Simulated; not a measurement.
All-electron atom: U89+ in [He] 2s1 (the NIST ground configuration). Method: Dirac Kohn-Sham, PBE, spin-unpolarised, spherical densities, finite nucleus; Fermi nuclear charge, rms radius 5.8571 fm; computed with a radial shooting solver on a logarithmic mesh with Libxc functionals.

Normalised radial functions P(r) = r R(r) (large component), r in bohr:

```
   r/bohr * 1s1/2, o 2s1/2 (the largest magnitude, 7.02, reaches the edge; | marks zero, & curves that meet)
 0.001257                             |    o       *
 0.001384                             |     o      *
 0.001523                             |     o       *
 0.001663                             |     o        *
 0.001831                             |      o        *
 0.001999                             |      o         *
   0.0022                             |      o          *
 0.002422                             |       o          *
 0.002645                             |       o          *
 0.002911                             |       o           *
 0.003179                             |       o            *
   0.0035                             |        o            *
 0.003852                             |        o             *
 0.004207                             |        o              *
  0.00463                             |        o              *
 0.005056                             |        o               *
 0.005566                             |        o                *
 0.006127                             |        o                *
  0.00669                             |        o                 *
 0.007364                             |        o                 *
 0.008042                             |       o                  *
 0.008852                             |       o                  *
 0.009744                             |      o                   *
  0.01064                             |     o                   *
  0.01171                             |    o                    *
  0.01289                             |   o                    *
  0.01408                             |  o                    *
   0.0155                             |o                    *
  0.01692                             o                    *
  0.01863                           o |                  *
   0.0205                         o   |                *
  0.02239                       o     |               *
  0.02465                     o       |             *
  0.02691                   o         |           *
  0.02963                 o           |         *
  0.03261               o             |       *
  0.03561              o              |      *
   0.0392             o               |    *
   0.0428            o                |   *
  0.04712            o                |  *
  0.05186            o                | *
  0.05664             o               |*
  0.06234              o              |*
  0.06808                o            |*
  0.07494                 o           *
  0.08249                   o         *
  0.09007                     o       *
  0.09915                       o     *
   0.1083                        o    *
   0.1192                          o  *
   0.1312                           o *
   0.1433                           o *
   0.1577                            o*
   0.1722                            o*
   0.1895                             &
```

1s1/2: eigenvalue -128814 eV, 0 radial nodes, <r> = 0.0136 bohr, 90 % of the charge inside 0.0252 bohr. 2s1/2: eigenvalue -32710 eV, 1 radial node at r = 0.0166 bohr, <r> = 0.0543 bohr, 90 % of the charge inside 0.0856 bohr.

The run behind this needed 0.03 s of wall time on one thread (processor not recorded).
